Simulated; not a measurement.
# Molecular dynamics of CH$_{8}$MgSSi

Input file:

```yaml
crystal:
  periodic: [false, false, false]
  atoms:
    - { symbol: Mg, position_ang: [-0.8735, -0.1665, -0.3563] }
    - { symbol: Si, position_ang: [1.2597, 1.3069, 1.0467] }
    - { symbol: C, position_ang: [-1.4267, -2.1613, 0.0136] }
    - { symbol: H, position_ang: [0.5142, 1.7453, -0.6124] }
    - { symbol: S, position_ang: [-0.286, 1.9499, -2.2126] }
    - { symbol: H, position_ang: [2.0652, 0.0572, 1.0686] }
    - { symbol: H, position_ang: [2.1979, 2.4022, 1.2975] }
    - { symbol: H, position_ang: [0.3792, 1.2462, 2.244] }
    - { symbol: H, position_ang: [-1.1653, -2.4087, 1.0399] }
    - { symbol: H, position_ang: [-2.4844, -2.3625, -0.1327] }
    - { symbol: H, position_ang: [-0.8602, -2.8113, -0.6527] }
    - { symbol: H, position_ang: [0.68, 1.2027, -2.7435] }
magnetization:
  spin_polarized: true
basis:
  gaussian: { orbitals: STO-3G }
hamiltonian:
  xc: hf
md:
  timestep: 0.5
  n_steps: 150
  ensemble: nve
  temperature: 600.0
  initial_velocities: maxwell_boltzmann
  seed: 120487
```

Run as:

```bash
$ dft run input.yaml --threads 1 --pin off --max-ram 2048MiB --backend cpu --events-out ev --progress --plain --runs-dir out
```

It starts from a rough guess of a transition structure, not a stationary point.

Output, in part (one step line in 6, the closing report, with atoms numbered from 0):

```
md step     0: t =     0.00 fs  T =   600.0 K  F+E_penalty+E_count = -24974.96421572 eV  E_kin = 0.775560 eV  conserved = -24974.18865573 eV  (37 SCF iters)
md step     6: t =     3.00 fs  T =   801.2 K  F+E_penalty+E_count = -24975.22190091 eV  E_kin = 1.035571 eV  conserved = -24974.18632972 eV  (41 SCF iters)
md step    12: t =     6.00 fs  T =  1122.6 K  F+E_penalty+E_count = -24975.64563320 eV  E_kin = 1.451111 eV  conserved = -24974.19452205 eV  (48 SCF iters)
md step    18: t =     9.00 fs  T =  1346.6 K  F+E_penalty+E_count = -24975.93409691 eV  E_kin = 1.740575 eV  conserved = -24974.19352224 eV  (46 SCF iters)
md step    24: t =    12.00 fs  T =  1497.0 K  F+E_penalty+E_count = -24976.12246386 eV  E_kin = 1.935039 eV  conserved = -24974.18742474 eV  (38 SCF iters)
md step    30: t =    15.00 fs  T =  1439.9 K  F+E_penalty+E_count = -24976.04601531 eV  E_kin = 1.861275 eV  conserved = -24974.18474062 eV  (34 SCF iters)
md step    36: t =    18.00 fs  T =  2540.9 K  F+E_penalty+E_count = -24977.48310795 eV  E_kin = 3.284341 eV  conserved = -24974.19876674 eV  (25 SCF iters)
md step    42: t =    21.00 fs  T =  2556.4 K  F+E_penalty+E_count = -24977.48834756 eV  E_kin = 3.304365 eV  conserved = -24974.18398289 eV  (31 SCF iters)
md step    48: t =    24.00 fs  T =  3076.0 K  F+E_penalty+E_count = -24978.16658606 eV  E_kin = 3.976037 eV  conserved = -24974.19054914 eV  (32 SCF iters)
md step    54: t =    27.00 fs  T =  2804.1 K  F+E_penalty+E_count = -24977.81235497 eV  E_kin = 3.624610 eV  conserved = -24974.18774458 eV  (25 SCF iters)
md step    60: t =    30.00 fs  T =  2782.0 K  F+E_penalty+E_count = -24977.79623107 eV  E_kin = 3.595963 eV  conserved = -24974.20026838 eV  (24 SCF iters)
md step    66: t =    33.00 fs  T =  2195.1 K  F+E_penalty+E_count = -24977.03622544 eV  E_kin = 2.837443 eV  conserved = -24974.19878204 eV  (24 SCF iters)
md step    72: t =    36.00 fs  T =  1687.8 K  F+E_penalty+E_count = -24976.36803205 eV  E_kin = 2.181667 eV  conserved = -24974.18636490 eV  (25 SCF iters)
md step    78: t =    39.00 fs  T =  2061.3 K  F+E_penalty+E_count = -24976.85193267 eV  E_kin = 2.664436 eV  conserved = -24974.18749716 eV  (41 SCF iters)
md step    84: t =    42.00 fs  T =  2721.3 K  F+E_penalty+E_count = -24977.71525173 eV  E_kin = 3.517536 eV  conserved = -24974.19771546 eV  (24 SCF iters)
md step    90: t =    45.00 fs  T =  3175.5 K  F+E_penalty+E_count = -24978.30597146 eV  E_kin = 4.104641 eV  conserved = -24974.20133074 eV  (24 SCF iters)
md step    96: t =    48.00 fs  T =  2966.2 K  F+E_penalty+E_count = -24978.02040177 eV  E_kin = 3.834061 eV  conserved = -24974.18634027 eV  (26 SCF iters)
md step   102: t =    51.00 fs  T =  3305.9 K  F+E_penalty+E_count = -24978.46043966 eV  E_kin = 4.273186 eV  conserved = -24974.18725412 eV  (26 SCF iters)
md step   108: t =    54.00 fs  T =  3763.5 K  F+E_penalty+E_count = -24979.06469959 eV  E_kin = 4.864741 eV  conserved = -24974.19995890 eV  (31 SCF iters)
md step   114: t =    57.00 fs  T =  3267.1 K  F+E_penalty+E_count = -24978.42031165 eV  E_kin = 4.223025 eV  conserved = -24974.19728669 eV  (32 SCF iters)
md step   120: t =    60.00 fs  T =  2365.2 K  F+E_penalty+E_count = -24977.24362396 eV  E_kin = 3.057212 eV  conserved = -24974.18641199 eV  (38 SCF iters)
md step   126: t =    63.00 fs  T =  1992.2 K  F+E_penalty+E_count = -24976.76285064 eV  E_kin = 2.575177 eV  conserved = -24974.18767409 eV  (42 SCF iters)
md step   132: t =    66.00 fs  T =  1985.4 K  F+E_penalty+E_count = -24976.76401369 eV  E_kin = 2.566374 eV  conserved = -24974.19763999 eV  (47 SCF iters)
md step   138: t =    69.00 fs  T =  1877.6 K  F+E_penalty+E_count = -24976.62543595 eV  E_kin = 2.426949 eV  conserved = -24974.19848690 eV  (50 SCF iters)
md step   144: t =    72.00 fs  T =  1614.1 K  F+E_penalty+E_count = -24976.27417042 eV  E_kin = 2.086384 eV  conserved = -24974.18778689 eV  (39 SCF iters)
md step   150: t =    75.00 fs  T =  1849.8 K  F+E_penalty+E_count = -24976.57622378 eV  E_kin = 2.391105 eV  conserved = -24974.18511874 eV  (56 SCF iters)
Total energy: -24976.57622378 eV, -917.8722464926 hartree
Atom 0 at    -0.800004    -0.154973    -0.925709 Å, force    -2.206737    -0.347242    -0.584837 eV/Å
Atom 1 at     1.840454     1.352497     1.604830 Å, force     3.745186     1.401936    -1.099840 eV/Å
Atom 2 at    -1.686481    -2.015630     0.152740 Å, force    -0.352960     3.750042    -0.454950 eV/Å
Atom 3 at     3.320692     1.957550     2.051007 Å, force    -4.452294    -1.475635    -1.046161 eV/Å
Atom 4 at    -0.762402     1.829344    -2.387599 Å, force     0.167832    -3.355163     2.221822 eV/Å
Atom 5 at     1.086491     0.824308     2.729072 Å, force     0.562496     0.072514    -0.787718 eV/Å
Atom 6 at     1.015304     2.290876     0.830874 Å, force     0.696850    -0.367070     1.222547 eV/Å
Atom 7 at     2.178125     0.407700     0.505423 Å, force    -0.587390     0.349968     1.740121 eV/Å
Atom 8 at    -2.754131    -1.938482     0.577685 Å, force     2.508730     0.627599    -0.506743 eV/Å
Atom 9 at    -1.832805    -2.822727    -0.541832 Å, force     0.761629    -0.623676    -0.443592 eV/Å
Atom 10 at    -1.023351    -2.351813     0.976734 Å, force    -0.724290     0.022611    -0.780156 eV/Å
Atom 11 at    -0.369198     1.253902    -3.533301 Å, force    -0.119053    -0.055884     0.519506 eV/Å
Dipole moment:     0.430139    -0.214932     0.302012 e Å
```

The run went to its last step. The conserved energy stayed within 1.3 meV per atom of its start (net change 0.29 meV per atom), so the integration is sound. The system heated up, since it started high on the potential surface and ran downhill. A run of 0.075 ps of so small a system gives no equilibrium averages. The orbitals stay closed-shell, which can raise the energy where a bond breaks towards radicals; this wasn't checked here. Limits of this set-up: minimal basis.

The step under study would form Mg1–S5, Si2–H4 and break Mg1–Si2, H4–S5. These pairs go: Mg1–S5 2.88 → 2.46 Å, Si2–H4 1.87 → 1.66 Å, Mg1–Si2 2.95 → 3.96 Å, H4–S5 1.80 → 6.03 Å. In the last frame they stand as after the step (other bonds may differ from the relaxed reactants and products). It ends as CH4MgS + H4Si. Pairs count as bonded within 1.25 times the sum of covalent radii (0.12 Å more for H–H).

Last frame:

```xyz
12
Properties=species:S:1:pos:R:3
Mg -0.800 -0.155 -0.926
Si 1.841 1.353 1.605
C -1.687 -2.016 0.153
H 3.321 1.958 2.051
S -0.762 1.829 -2.388
H 1.087 0.824 2.729
H 1.015 2.291 0.831
H 2.178 0.408 0.505
H -2.754 -1.938 0.578
H -1.833 -2.823 -0.542
H -1.023 -2.352 0.977
H -0.369 1.254 -3.533
```

Time of the run: 110 s on 1 thread of Arm Neoverse V2 (shared host), peak memory 0.098 GiB.
